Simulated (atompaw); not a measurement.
## Cr (Z = 24): PAW (atompaw) pseudisation with PBE, scalar-relativistic reference atom.

Cr, PAW, made with atompaw 4.2.0.5 (PBE, scalar-relativistic). Core [Ar], reference 3d5 4s0 4p0 (charge +1). Waves: 4s (bound, empty): rc 3.00 bohr; 4s channel at -0.45 Ry: rc 3.00 bohr; 4p (bound, empty): rc 3.00 bohr; 4p channel at 0.05 Ry: rc 3.00 bohr; 3d (bound): rc 1.85 bohr; 3d channel at -0.3 Ry: rc 1.85 bohr; 4f channel at 0.1 Ry: rc 3.00 bohr. Local part: troulliermartins scheme with l = 4 at 0.5 Ry, radius 2.05 bohr. Core correction: smooth core density matched at 2.55 bohr. Augmentation charge: sinc compensation charge, radius 2.65 bohr; PAW radius 3.00 bohr; waves and projectors: modrrkj vanderbiltortho.

All-electron outer shells of the reference configuration (PBE, scalar-relativistic, ld1.x):

```csv
shell,level (eV),outermost node (bohr),outermost maximum (bohr)
3p,-52.47,0.33,0.80
4s,-9.95,1.12,2.58
3d,-9.88,–,0.85
4p,-6.00,1.24,3.27
```

Question: Does this generation succeed?

Answer: No. atompaw 4.2.0.5 stopped with "atompaw: The overlap operator has at least one negative eigenvalue!": the overlap operator built from these waves and projectors is not positive definite.

The atompaw run behind this lasted 1.5 s of wall time on one thread (processor not recorded).
